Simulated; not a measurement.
B₈C₂⁻. Total charge -1; doublet. Geometry PBE0-D4/def2-SVP, that of the neutral singlet; atoms count from 1.

```xyz
10

B    -1.939    0.129   -0.730
B     2.147   -0.211    1.005
B     1.099   -0.653    2.106
B    -0.436   -0.689    1.931
B    -0.652    0.630   -1.956
B    -1.280   -0.318    0.693
B     0.490   -0.160    0.553
B     0.788    0.469   -1.223
C    -2.041    0.578   -2.057
C     1.824    0.224   -0.322
```

The structure comes from a short search, and lower isomers may exist.

Q: Estimate the Mulliken populations from the PBE0/def2-TZVPD orbitals of the program.

A: 
```json
{"atom": "B1", "charge (e)": "-0.63", "spin (α − β)": "0.02"}
{"atom": "B2", "charge (e)": "-0.14", "spin (α − β)": "0.44"}
{"atom": "B3", "charge (e)": "-0.02", "spin (α − β)": "0.19"}
{"atom": "B4", "charge (e)": "0.18", "spin (α − β)": "-0.06"}
{"atom": "B5", "charge (e)": "-0.64", "spin (α − β)": "0.02"}
{"atom": "B6", "charge (e)": "-0.29", "spin (α − β)": "0.26"}
{"atom": "B7", "charge (e)": "0.26", "spin (α − β)": "0.02"}
{"atom": "B8", "charge (e)": "-0.51", "spin (α − β)": "0.06"}
{"atom": "C9", "charge (e)": "0.21", "spin (α − β)": "0.19"}
{"atom": "C10", "charge (e)": "0.57", "spin (α − β)": "-0.12"}
```
Mulliken values and Mayer orders depend strongly on the basis. With diffuse functions, as here, like atoms can get unlike values, and bond orders can come out too low or too high.

Q: Where does the spin sit?

A: Summed by element: B 0.93, C 0.07, of 1 unpaired in all. Largest on single atoms: B2 0.44, B6 0.26, C9 0.19.

Q: And the Mayer bond orders between bonded heavy atoms (over 0.3)?

A: B1–B5 0.52 (1.85 Å); B1–B6 1.89 (1.63 Å); B1–C9 1.60 (1.40 Å); B2–B3 1.39 (1.58 Å); B2–B7 0.56 (1.72 Å); B2–C10 1.45 (1.43 Å); B3–B4 1.33 (1.55 Å); B3–B7 0.62 (1.74 Å); B4–B6 0.73 (1.54 Å); B4–B7 0.63 (1.74 Å); B5–B8 0.99 (1.62 Å); B5–C9 1.80 (1.39 Å); B6–B7 0.34 (1.78 Å); B7–C10 0.85 (1.64 Å); B8–C10 1.63 (1.40 Å).
